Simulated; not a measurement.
Species: a nucleus of charge 96.6 with 96 electrons. Configuration: [Rn] 5f9 7s1. Calculated with a radial shooting solver on a logarithmic mesh with Libxc functionals: Dirac Kohn-Sham, LDA (Slater exchange, Perdew-Wang correlation), spin-unpolarised, spherical densities, point nucleus; open shells fill j = l - 1/2 first. Some entries of the table are withheld. Estimate them.

orbital,occ.,eigenvalue (Ry),r(max) (bohr),<r> (bohr)
1s1/2,2,-9595.905,0.007399,0.01266
2s1/2,2,-1826.106,0.04496,0.05231
2p1/2,2,-1763.273,0.03163,0.04208
2p3/2,4,-1403.656,0.04119,0.05296
3s1/2,2,-468.0377,0.1273,0.1366
3p1/2,2,(1),0.1175,(2)
3p3/2,4,(3),0.1364,(4)
3d3/2,4,-311.4948,0.1044,0.1268
3d5/2,6,-294.9686,0.1093,0.1324
4s1/2,2,-122.5354,0.2826,0.2955
4p1/2,2,-109.5415,(5),0.2931
4p3/2,4,-87.10486,(6),0.3310
4d3/2,4,-66.73059,0.3012,0.3257
4d5/2,6,-62.68159,0.3113,0.3367
4f5/2,6,-35.81913,0.2614,0.3214
4f7/2,8,-34.72066,0.2658,0.3268
5s1/2,2,-27.81839,0.5790,0.6060
5p1/2,2,-22.58463,0.5928,0.6268
5p3/2,4,-16.93224,0.6663,0.7077
5d3/2,4,-9.32994,0.7110,0.7815
5d5/2,6,-8.49176,0.7346,0.8099
6s1/2,2,-4.08950,1.225,1.347
6p1/2,2,-2.57588,(7),(8)
6p3/2,4,-1.72143,(9),(10)
7s1/2,1,-0.50007,3.278,3.818
5f5/2,6,-0.44115,0.9051,1.280
5f7/2,3,-0.34237,0.9250,1.349

Answer. 
(1) 3p1/2 eigenvalue (Ry): -439.5450
(2) 3p1/2 <r> (bohr): 0.1279
(3) 3p3/2 eigenvalue (Ry): -355.6193
(4) 3p3/2 <r> (bohr): 0.1475
(5) 4p1/2 r(max) (bohr): 0.2781
(6) 4p3/2 r(max) (bohr): 0.3143
(7) 6p1/2 r(max) (bohr): 1.335
(8) 6p1/2 <r> (bohr): 1.513
(9) 6p3/2 r(max) (bohr): 1.554
(10) 6p3/2 <r> (bohr): 1.798

The calculation behind this needed 0.21 s of wall time on one thread (processor not recorded).
